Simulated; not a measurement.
`OC(F)[SiH2]Br` + `CB(N)Cl` → `N[SiH2]C(O)F` + `CB(Cl)Br`  (redistribution)

Calculated with an electronic-structure code (gas phase, PBE0-D4/def2-TZVP geometries, no zero-point term in ΔE). CCSD(T)/CBS adds triple-zeta CCSD(T) − MP2 to the extrapolated MP2 energy (def2 sets, frozen cores). This one scheme is used for every species. Functionals use def2-TZVPP. B3LYP here is the variant with VWN-RPA as its local correlation; programs differ in this. For Br outer-core shells are correlated without core-valence functions, which leaves a few kJ/mol of doubt a bond. Scalar relativity is left out up to krypton. Each species was taken in one conformer, which may not be the lowest.

| level | ΔE (kJ/mol) |
| --- | --- |
| B3LYP-D4 | 89.8 |
| CCSD(T)/def2-TZVPP | 84.9 |

What does CCSD(T)/CBS give? (An estimate is asked.)

The calculation gave: +87.2 kJ/mol. The listed levels differ from it by 2.6, -2.3 kJ/mol.

Largest T1 diagnostic among the species: 0.012.

From PBE to PBE0 (25 % exact exchange), in def2-TZVPP and without D4, ΔE moves by +4.9 kJ/mol. In def2-TZVPP, CCSD(T) changes the Hartree–Fock value by −19.7 kJ/mol (the triples alone add −3.5 kJ/mol) and MP2 changes it by −21.3 kJ/mol.

CCSD(T)/CBS has its own doubt, a few kJ/mol and more with outer-core shells, so smaller differences from it don't rank the levels.

Wall times of runs on species here (7 to 11 atoms): PBE0-D4/def2-TZVPP single point (4 runs), 2.4 to 4.9 s each on 2 to 4 threads; PBE0-D4/def2-TZVP vibrational analysis (2 runs), 91 s to 3.1 min each on 2 threads. They ran on AMD EPYC 7R13 or Arm Neoverse V2 (where recorded). Some hosts were shared, and the program was a development build.
